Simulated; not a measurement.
Calculated with an electronic-structure code (gas phase, PBE0-D4/def2-TZVP geometries, no zero-point term in ΔE). CCSD(T)/CBS is the MP2 limit (def2-TZVPP, def2-QZVPP) plus CCSD(T) − MP2 in def2-TZVPP, frozen cores. Functionals use def2-TZVPP. Elements past krypton have def2 core potentials. For Sn outer-core shells are correlated without core-valence functions, which leaves a few kJ/mol of doubt a bond. One conformer a species, not always the lowest.

Reaction (substitution at a C–Sn bond): `F[CH2][SnH2][Cl]` + `O=CCO` → `O=CCOCF` + `[Cl][SnH3]`

**Question.** Is it downhill or uphill in electronic energy at CCSD(T)/CBS, and by how much? (Best estimate.)

**Answer.** The calculation gave: Uphill: ΔE = +0.18 eV.

**Question.** What do these levels give: PBE0-D4, B2PLYP, r2SCAN, CCSD/def2-TZVPP, HF/def2-QZVPP, SCS-MP2/def2-QZVPP? (Best estimate.)

**Answer.** The program gave: PBE0-D4 0.13, B2PLYP 0.11, r2SCAN 0.11, CCSD/def2-TZVPP 0.08, HF/def2-QZVPP -0.08, SCS-MP2/def2-QZVPP 0.15 eV.

Largest T1 diagnostic among the species: 0.014.

In def2-TZVPP, CCSD(T) changes the Hartree–Fock value by +0.17 eV (the triples alone add +0.01 eV) and MP2 changes it by +0.23 eV. From PBE to PBE0 (25 % exact exchange), in def2-TZVPP and without D4, ΔE moves by −0.05 eV.

Wall-clock times of runs on species here (5 to 11 atoms): PBE0-D4/def2-TZVPP single point (4 runs), 1.1 to 2.6 s each; CCSD(T)/def2-TZVPP single point (4 runs), 5.5 s to 3.9 min each. They ran on 2 to 4 threads of Arm Neoverse V1 or Arm Neoverse V2 (where recorded). Some hosts were shared, so the times are rough. The program was a development build.
